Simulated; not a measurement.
A nudged elastic band was laid between two geometries of BrGeH₃O (6 atoms, charge 0, multiplicity 1).

Theory: RKS PBE0-D4/def2-mTZVP.

```yaml
movable_images: 5
climbing_image: yes
spring: 5.0 eV/Å²
optimiser: quadratic models (default)
start_path: through a guess of the saddle point
force_threshold: 0.05 eV/Å
iteration_limit: 60
end_points: relaxed
```

First end point:

```xyz
6
Properties=species:S:1:pos:R:3
O -0.536 -1.324 0.117
Ge 0.366 0.198 0.141
Br -1.110 1.969 -0.079
H -1.025 -1.465 -0.702
H 1.335 0.295 -1.046
H 1.012 0.262 1.523
```

Last end point:

```xyz
6
Properties=species:S:1:pos:R:3
O 0.058 -1.049 0.465
Ge 1.064 0.860 -0.061
Br -1.172 1.786 -0.294
H -0.784 -0.949 -0.009
H 1.057 0.282 -1.548
H -0.182 -0.993 1.401
```

Q: What changes between the two ends?

A: Bonds broken: Ge2–H6. Bonds formed: O1–H6.

Q: What energy profile does the band end with?

A: The forces met the threshold. The highest image is number 4 of 0 to 6, 242.4 kJ/mol above the first end and 172.8 kJ/mol above the last; the last end lies 69.6 kJ/mol above the first. The profile has 2 maxima (images 1, 4) with wells between them (image 2): this band takes more than one step, which may be the mechanism or a detour left from its start path. Neighbouring images differ by up to 1.7 eV, so the band resolves the path poorly. A vibrational analysis at the climbing image gives one clearly imaginary mode, 1469i cm⁻¹: a first-order saddle point. The orbitals stay closed-shell, which can raise the energy where a bond breaks towards radicals; this wasn't checked here.

```json
{"image": "0", "path coordinate (Å)": "0.00", "energy (kJ/mol)": "0.0", "Ge2–H6 (Å)": "1.53", "O1–H6 (Å)": "2.63"}
{"image": "1", "path coordinate (Å)": "0.65", "energy (kJ/mol)": "2.4", "Ge2–H6 (Å)": "1.53", "O1–H6 (Å)": "2.70"}
{"image": "2", "path coordinate (Å)": "1.30", "energy (kJ/mol)": "0.3", "Ge2–H6 (Å)": "1.53", "O1–H6 (Å)": "2.70"}
{"image": "3", "path coordinate (Å)": "1.94", "energy (kJ/mol)": "77.7", "Ge2–H6 (Å)": "1.52", "O1–H6 (Å)": "2.13"}
{"image": "4", "path coordinate (Å)": "2.59", "energy (kJ/mol)": "242.4", "Ge2–H6 (Å)": "1.63", "O1–H6 (Å)": "1.42"}
{"image": "5", "path coordinate (Å)": "3.33", "energy (kJ/mol)": "88.5", "Ge2–H6 (Å)": "2.33", "O1–H6 (Å)": "0.97"}
{"image": "6", "path coordinate (Å)": "4.07", "energy (kJ/mol)": "69.6", "Ge2–H6 (Å)": "2.67", "O1–H6 (Å)": "0.97"}
```

Q: What is the geometry of the highest image?

A: 
```xyz
6
Properties=species:S:1:pos:R:3
O -0.171 -1.281 0.060
Ge 0.628 0.546 0.091
Br -1.171 1.945 -0.390
H -1.127 -1.213 0.211
H 1.475 0.579 -1.207
H 0.408 -0.638 1.190
```

The run took 4.3 min on 2 threads of Intel(R) Xeon(R) Platinum 8175M CPU @ 2.50GHz (Skylake/Cascade Lake), on a shared host, peak memory 0.28 GiB.
